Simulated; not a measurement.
```yaml
crystal:
  periodic: [false, false, false]
  atoms:
    - {symbol: Cu, position_ang: [0.233629, 1.576697, -0.493239]}
    - {symbol: Cu, position_ang: [-1.503936, -0.364378, -0.629735]}
    - {symbol: Cu, position_ang: [-0.313676, 0.167452, 1.631288]}
    - {symbol: Cu, position_ang: [1.882751, -0.090346, 0.420102]}
    - {symbol: Cu, position_ang: [0.275969, -1.884835, 0.302680]}
    - {symbol: Cu, position_ang: [0.778904, -0.585531, -1.665902]}
    - {symbol: Se, position_ang: [-1.831090, -1.626676, 1.344446]}
    - {symbol: Se, position_ang: [1.315208, 1.883300, 1.590284]}
    - {symbol: Se, position_ang: [-0.837758, 0.924328, -2.499915]}
basis:
  gaussian: {orbitals: def2-SVP, initial_orbitals: start.molden}
total_charge: -1
magnetization: {spin_polarized: true, initial_magnetization: 1}
hamiltonian: {xc: pbe0, dispersion: d4}
output: {orbitals: {seedname: orbitals}}
```

The file start.molden holds the orbitals of an earlier run on this structure, at another level or in another basis.

```sh
$ dft run in.yaml --threads 4 --pin off --events-out ev --progress --plain --max-ram 6963MiB
```

(1) Does this run fit into the memory that it is given?

Results:

(1) No. It has 282 basis functions, and the program plans for 8 GiB where 7 GiB are given.

Run time: the run behind this (9 atoms in its input) lasted 3.2 s of wall time on 4 threads of Arm Neoverse V2. The host was shared with other jobs. The program was a development build.
